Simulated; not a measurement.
Geometry optimisation, DFT PBE, scalar-relativistic, plane waves, PAW.

The input (input.yaml):

```yaml
crystal:
  lattice:
    - [7.573114, 0.0, 0.0]
    - [3.786557, 6.558509, 0.0]
    - [0.0, 0.0, 16.676426]
  atoms:
    - { symbol: H, position: [0.1111111, 0.1111111, 0.0599649] }
    - { symbol: H, position: [0.4444444, 0.1111111, 0.0599649] }
    - { symbol: H, position: [0.7777778, 0.1111111, 0.0599649] }
    - { symbol: H, position: [0.1111111, 0.4444444, 0.0599649] }
    - { symbol: H, position: [0.4444444, 0.4444444, 0.0599649] }
    - { symbol: H, position: [0.7777778, 0.4444444, 0.0599649] }
    - { symbol: H, position: [0.1111111, 0.7777778, 0.0599649] }
    - { symbol: H, position: [0.4444444, 0.7777778, 0.0599649] }
    - { symbol: H, position: [0.7777778, 0.7777778, 0.0599649] }
    - { symbol: C, position: [0.1111111, 0.1111111, 0.1259263] }
    - { symbol: C, position: [0.4444444, 0.1111111, 0.1259263] }
    - { symbol: C, position: [0.7777778, 0.1111111, 0.1259263] }
    - { symbol: C, position: [0.1111111, 0.4444444, 0.1259263] }
    - { symbol: C, position: [0.4444444, 0.4444444, 0.1259263] }
    - { symbol: C, position: [0.7777778, 0.4444444, 0.1259263] }
    - { symbol: C, position: [0.1111111, 0.7777778, 0.1259263] }
    - { symbol: C, position: [0.4444444, 0.7777778, 0.1259263] }
    - { symbol: C, position: [0.7777778, 0.7777778, 0.1259263] }
    - { symbol: C, position: [-0.1111111, 0.2222222, 0.1568253] }
    - { symbol: C, position: [0.2222222, 0.2222222, 0.1568253] }
    - { symbol: C, position: [0.5555556, 0.2222222, 0.1568253] }
    - { symbol: C, position: [-0.1111111, 0.5555556, 0.1568253] }
    - { symbol: C, position: [0.2222222, 0.5555556, 0.1568253] }
    - { symbol: C, position: [0.5555556, 0.5555556, 0.1568253] }
    - { symbol: C, position: [-0.1111111, 0.8888889, 0.1568253] }
    - { symbol: C, position: [0.2222222, 0.8888889, 0.1568253] }
    - { symbol: C, position: [0.5555556, 0.8888889, 0.1568253] }
    - { symbol: C, position: [-0.1111111, 0.2222222, 0.2495223] }
    - { symbol: C, position: [0.2222222, 0.2222222, 0.2495223] }
    - { symbol: C, position: [0.5555556, 0.2222222, 0.2495223] }
    - { symbol: C, position: [-0.1111111, 0.5555556, 0.2495223] }
    - { symbol: C, position: [0.2222222, 0.5555556, 0.2495223] }
    - { symbol: C, position: [0.5555556, 0.5555556, 0.2495223] }
    - { symbol: C, position: [-0.1111111, 0.8888889, 0.2495223] }
    - { symbol: C, position: [0.2222222, 0.8888889, 0.2495223] }
    - { symbol: C, position: [0.5555556, 0.8888889, 0.2495223] }
    - { symbol: C, position: [0.0, 0.0, 0.2804213] }
    - { symbol: C, position: [0.3333333, 0.0, 0.2804213] }
    - { symbol: C, position: [0.6666667, 0.0, 0.2804213] }
    - { symbol: C, position: [0.0, 0.3333333, 0.2804213] }
    - { symbol: C, position: [0.3333333, 0.3333333, 0.2804213] }
    - { symbol: C, position: [0.6666667, 0.3333333, 0.2804213] }
    - { symbol: C, position: [0.0, 0.6666667, 0.2804213] }
    - { symbol: C, position: [0.3333333, 0.6666667, 0.2804213] }
    - { symbol: C, position: [0.6666667, 0.6666667, 0.2804213] }
    - { symbol: B, position: [0.4038756, 0.2213545, 0.4111448], spin: 1.0 }
    - { symbol: F, position: [0.5153963, 0.3091022, 0.4229279] }
    - { symbol: F, position: [0.2046114, 0.3328706, 0.4229279] }
    - { symbol: F, position: [0.4916191, 0.0220906, 0.4229279] }
magnetization:
  spin_polarized: true
basis:
  ecutwfc: 420.0
kpoints:
  mp_grid: { grid: [2, 2, 1] }
hamiltonian:
  xc: pbe
  pseudopotentials: { kind: paw, paw: { folder: soft_1 } }
scf:
  occupations: { method: gaussian, width: 0.02 }
  lower_state_search: "off"
relax:
  f_tol: 0.03
  max_steps: 60
  adjacent_minimum: "off"
  constraints:
    - { sites: [0, 1, 2, 3, 4, 5, 6, 7, 8, 9, 10, 11, 12, 13, 14, 15, 16, 17, 18, 19, 20, 21, 22, 23, 24, 25, 26] }
```

Run as:

```bash
$ dft run input.yaml --threads 4 --pin off --max-ram 10240MiB --backend cpu --events-out ev --progress --plain --runs-dir out
```

**Question.** Where does it end, and by what steps?

**Answer.** The run converged. The force dipped under the threshold on the way, but the program's further checks kept it going. Limits of this set-up: coarse k mesh, thin slab, slab without dipole correction, no dispersion correction for a molecule that may bind weakly, a typed lattice constant that wasn't relaxed here. After 15 steps the energy has fallen by 2.938 eV; B46 moved furthest, 1.20 Å.

```json
{"step": "0", "energy less start (eV)": "0.0000", "largest force component (eV/Å)": "3.962", "accepted": "yes"}
{"step": "1", "energy less start (eV)": "-2.3117", "largest force component (eV/Å)": "1.776", "accepted": "yes"}
{"step": "2", "energy less start (eV)": "-2.7863", "largest force component (eV/Å)": "0.507", "accepted": "yes"}
{"step": "3", "energy less start (eV)": "-2.8866", "largest force component (eV/Å)": "0.230", "accepted": "yes"}
{"step": "4", "energy less start (eV)": "-2.9027", "largest force component (eV/Å)": "0.374", "accepted": "yes"}
{"step": "5", "energy less start (eV)": "-2.9208", "largest force component (eV/Å)": "0.099", "accepted": "yes"}
{"step": "6", "energy less start (eV)": "-2.9265", "largest force component (eV/Å)": "0.118", "accepted": "yes"}
{"step": "7", "energy less start (eV)": "-2.9322", "largest force component (eV/Å)": "0.198", "accepted": "yes"}
{"step": "8", "energy less start (eV)": "-2.9343", "largest force component (eV/Å)": "0.171", "accepted": "yes"}
{"step": "9", "energy less start (eV)": "-2.9361", "largest force component (eV/Å)": "0.112", "accepted": "yes"}
{"step": "10", "energy less start (eV)": "-2.9048", "largest force component (eV/Å)": "0.572", "accepted": "no"}
{"step": "11", "energy less start (eV)": "-2.9374", "largest force component (eV/Å)": "0.041", "accepted": "yes"}
{"step": "12", "energy less start (eV)": "-2.9378", "largest force component (eV/Å)": "0.004", "accepted": "yes"}
{"step": "13", "energy less start (eV)": "-2.9379", "largest force component (eV/Å)": "0.037", "accepted": "yes"}
{"step": "14", "energy less start (eV)": "-2.9377", "largest force component (eV/Å)": "0.084", "accepted": "no"}
{"step": "15", "energy less start (eV)": "-2.9380", "largest force component (eV/Å)": "0.017", "accepted": "yes"}
```

```xyz
49
Lattice="7.5731 0.0000 0.0000 3.7866 6.5585 0.0000 0.0000 0.0000 16.6764" Properties=species:S:1:pos:R:3
H 1.262 0.729 1.000
H 3.787 0.729 1.000
H 6.311 0.729 1.000
H 2.524 2.915 1.000
H 5.049 2.915 1.000
H 7.573 2.915 1.000
H 3.787 5.101 1.000
H 6.311 5.101 1.000
H 8.835 5.101 1.000
C 1.262 0.729 2.100
C 3.787 0.729 2.100
C 6.311 0.729 2.100
C 2.524 2.915 2.100
C 5.049 2.915 2.100
C 7.573 2.915 2.100
C 3.787 5.101 2.100
C 6.311 5.101 2.100
C 8.835 5.101 2.100
C 0.000 1.457 2.615
C 2.524 1.457 2.615
C 5.049 1.457 2.615
C 1.262 3.644 2.615
C 3.787 3.644 2.615
C 6.311 3.644 2.615
C 2.524 5.830 2.615
C 5.049 5.830 2.615
C 7.573 5.830 2.615
C 0.000 1.457 4.247
C 2.524 1.457 4.253
C 5.050 1.457 4.253
C 1.262 3.644 4.247
C 3.787 3.645 4.253
C 6.311 3.644 4.247
C 2.525 5.830 4.247
C 5.048 5.830 4.247
C 7.573 5.829 4.247
C 0.000 0.000 4.601
C 2.523 -0.002 4.601
C 5.050 -0.002 4.601
C 1.260 2.186 4.601
C 3.787 2.186 4.596
C 6.313 2.186 4.601
C 2.524 4.375 4.601
C 5.049 4.375 4.601
C 7.573 4.372 4.601
B 3.785 2.199 7.791
F 4.954 2.821 7.820
F 2.660 2.898 7.818
F 3.740 0.875 7.828
```

Whether the end is a true minimum wasn't checked by a vibrational analysis.

Run time: 2.9 min on 4 threads of Arm Neoverse V2, on a shared host, peak memory 2.6 GiB.
